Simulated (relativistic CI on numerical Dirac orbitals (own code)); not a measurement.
**Electric-dipole lines of Ra40+**

Calculated at this level of theory: Dirac-Coulomb-Breit CI, separate exchange-only KLI orbitals for each configuration, a model potential for QED, unscaled Slater integrals (own radial code, finite nucleus).

Configurations in the expansion (outside the closed core [Ar] 3d10): 4s2 4p6 4d10 4f2, 4s2 4p6 4d9 4f3, 4s2 4p6 4d10 4f 5s, 4s2 4p5 4d10 4f3, 4s2 4p6 4d10 4f 5p, 4s2 4p6 4d10 5s2, 4s 4p6 4d10 4f3, 4s2 4p6 4d10 5s 5p, 4s2 4p6 4d10 4f 5d, 4s2 4p6 4d9 4f2 5s, 4s2 4p6 4d10 5p2, 4s2 4p6 4d10 5s 5d, 4s2 4p6 4d9 4f 5s2, 4s2 4p6 4d10 4f 5f, 4s2 4p6 4d9 4f2 5p, 4s2 4p6 4d10 5p 5d. Levels of other configurations are missing.

```csv
λ vac (nm),Lower,Upper,A (s⁻¹),log gf,S velocity/length
4.0247,4s2 4p6 4d10 4f2 3H_4 [1],4s2 4p6 4d9 4f3 3G°_3 [159],1.21e+11,-0.69,0.65
4.0578,4s2 4p6 4d10 4f2 3H_5 [3],4s2 4p6 4d9 4f3 3F°_4 [200],1.20e+11,-0.57,0.65
4.0700,4s2 4p6 4d10 4f2 3H_4 [1],4s2 4p6 4d9 4f3 3I°_5 [141],3.99e+11,0.04,0.79
4.0778,4s2 4p6 4d10 4f2 3F_2 [2],4s2 4p6 4d9 4f3 3G°_3 [159],1.48e+11,-0.59,0.77
4.0906,4s2 4p6 4d10 4f2 3F_3 [5],4s2 4p6 4d9 4f3 3F°_4 [200],1.02e+11,-0.64,0.75
4.0913,4s2 4p6 4d10 4f2 3F_3 [5],4s2 4p6 4d9 4f3 3F°_3 [199],1.65e+11,-0.54,0.72
4.0985,4s2 4p6 4d10 4f2 3H_5 [3],4s2 4p6 4d9 4f3 3H°_6 [186],6.68e+10,-0.66,0.79
4.0996,4s2 4p6 4d10 4f2 3F_2 [2],4s2 4p6 4d9 4f3 3F°_2 [152],1.50e+11,-0.72,0.71
4.1202,4s2 4p6 4d10 4f2 1G_4 [4],4s2 4p6 4d9 4f3 3I°_5 [188],1.30e+11,-0.44,0.74
4.1346,4s2 4p6 4d10 4f2 3H_5 [3],4s2 4p6 4d9 4f3 3G°_5 [172],5.40e+10,-0.82,0.69
4.1347,4s2 4p6 4d10 4f2 3H_5 [3],4s2 4p6 4d9 4f3 5L°_6 [171],9.38e+10,-0.50,0.76
4.1389,4s2 4p6 4d10 4f2 3H_4 [1],4s2 4p6 4d9 4f3 3F°_3 [116],6.67e+10,-0.92,0.64
4.1483,4s2 4p6 4d10 4f2 1G_4 [4],4s2 4p6 4d9 4f3 3G°_4 [177],8.81e+10,-0.69,0.69
4.1560,4s2 4p6 4d10 4f2 3H_4 [1],4s2 4p6 4d9 4f3 3H°_4 [108],1.78e+11,-0.38,0.69
4.1591,4s2 4p6 4d10 4f2 3H_6 [7],4s2 4p6 4d9 4f3 3I°_7 [196],6.08e+10,-0.63,0.77
4.1619,4s2 4p6 4d10 4f2 3F_3 [5],4s2 4p6 4d9 4f3 5F°_2 [176],1.66e+11,-0.67,0.64
4.1771,4s2 4p6 4d10 4f2 3H_6 [7],4s2 4p6 4d9 4f3 3H°_6 [190],1.94e+11,-0.18,0.69
4.1935,4s2 4p6 4d10 4f2 3H_6 [7],4s2 4p6 4d9 4f3 3I°_7 [183],5.43e+10,-0.67,0.77
4.1966,4s2 4p6 4d10 4f2 3H_5 [3],4s2 4p6 4d9 4f3 3H°_6 [151],1.00e+11,-0.46,0.77
4.2781,4s2 4p6 4d10 4f2 1I_6 [11],4s2 4p6 4d9 4f3 3I°_7 [196],7.31e+10,-0.52,0.77
```

Terms are leading LS components. Brackets give the number of a level in order of energy, since labels repeat. The list gives strong lines, with weight on those to low levels, among the lowest 200 of 1671 levels, so that lines to higher ones, which can be the strongest, are missing. Levels whose partners in the same complex of configurations lie outside the list can be far off, and so can their lines. Rates are taken at the computed energies, electric ones in the length gauge. A velocity-to-length ratio far from 1 marks an uncertain rate.

At this charge energies of transitions that change n are usually good to better than 1 %, and those within a shell (Δn = 0) to a few per cent. Terms inside the open d or f shell come out 10 to 20 % too wide with unscaled integrals.

LS names give the leading component of a level, which can be under half, so a name can repeat, a term be missing and a line seem to break the LS rules.

The calculation behind this took 3.4 s (wall time) on one thread (processor not recorded).
